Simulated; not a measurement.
Consider the β-hydride elimination: `C[O][Sn]([OH])([Cl])[Cl]` → `[OH][SnH]([Cl])[Cl]` + `C=O`.

Isolated molecules relaxed with PBE0-D4/def2-TZVP; ΔE leaves out vibrations. CCSD(T)/CBS is the MP2 limit (def2-TZVPP, def2-QZVPP) plus CCSD(T) − MP2 in def2-TZVPP, frozen cores. This one scheme is used for every species. DFT in def2-TZVPP. Elements past krypton have def2 core potentials. For Sn outer-core shells are correlated without core-valence functions, which leaves a few kJ/mol of doubt a bond. One conformer a species, not always the lowest.

`C[O][Sn]([OH])([Cl])[Cl]`:

Z-matrix (Å, degrees):
```
C
O 1 1.415
H 1 1.096 2 112.0
H 1 1.096 2 112.0 3 -122.5
H 1 1.092 2 107.3 3 118.7
Sn 2 1.936 1 121.4 3 61.0
Cl 6 2.298 2 110.8 1 -59.0
O 6 1.931 2 105.9 1 -179.3
Cl 6 2.297 2 111.0 1 60.7
H 8 0.963 6 111.3 2 1.4
```

`[OH][SnH]([Cl])[Cl]`:

```xyz
6

O    -0.285    1.556   -0.121
Sn    0.347   -0.276   -0.145
Cl   -1.268   -1.589   -1.148
Cl    0.503   -1.018    2.037
H    -1.124    1.670    0.333
H     1.826   -0.343   -0.956
```

`C=O`:

Cartesian coordinates in Å:
```
C 0.000 0.004 0.003
O -0.110 -0.985 -0.659
H -0.565 0.147 0.946
H 0.674 0.835 -0.289
```

(1) Is it downhill or uphill in electronic energy at CCSD(T)/CBS, and by how much? (Estimate.)

(2) What do these levels give: ωB97X-V, ωB97M-V, r2SCAN, MP2/def2-TZVPP, SCS-MP2/def2-TZVPP, CCSD/CBS(def2)? (Best estimate.)

Largest T1 diagnostic among the species: 0.015.

Answers

(1) Computed: Uphill: ΔE = +128.1 kJ/mol.

(2) Computed: ωB97X-V 124.1, ωB97M-V 118.9, r2SCAN 125.0, MP2/def2-TZVPP 128.2, SCS-MP2/def2-TZVPP 116.6, CCSD/CBS(def2) 125.4 kJ/mol.

The D4 term adds +14.5 kJ/mol with B3LYP and +8.3 kJ/mol with PBE0; it sums over pairs of atoms, weighted by their polarisabilities, and B3LYP, whose exchange is more repulsive, gets the larger term. In def2-TZVPP, CCSD(T) changes the Hartree–Fock value by +27.0 kJ/mol (the triples alone add +2.8 kJ/mol) and MP2 changes it by +37.0 kJ/mol. From PBE to PBE0 (25 % exact exchange), in def2-TZVPP and without D4, ΔE moves by +8.2 kJ/mol.

B3LYP here is the variant with VWN-RPA as its local correlation; programs differ in this.

Wall-clock times of runs on species here (4 to 10 atoms): PBE0-D4/def2-TZVP vibrational analysis, 4 s on 2 threads; B97M-V/def2-TZVPP single point (2 runs), 1.1 to 12 s each on 2 threads; wB97X-V/def2-TZVPP single point (3 runs), 0.95 to 12 s each on 2 threads, plus one NVIDIA H100 GPU for one of the runs; PBE0-D4/def2-TZVP relaxation (3 runs), 4.1 to 54 s each on 2 threads, plus one NVIDIA H100 GPU for one of the runs. The processor was AMD EPYC 7R13 (where recorded). Some hosts and some GPUs were shared with other jobs. The program was a development build.
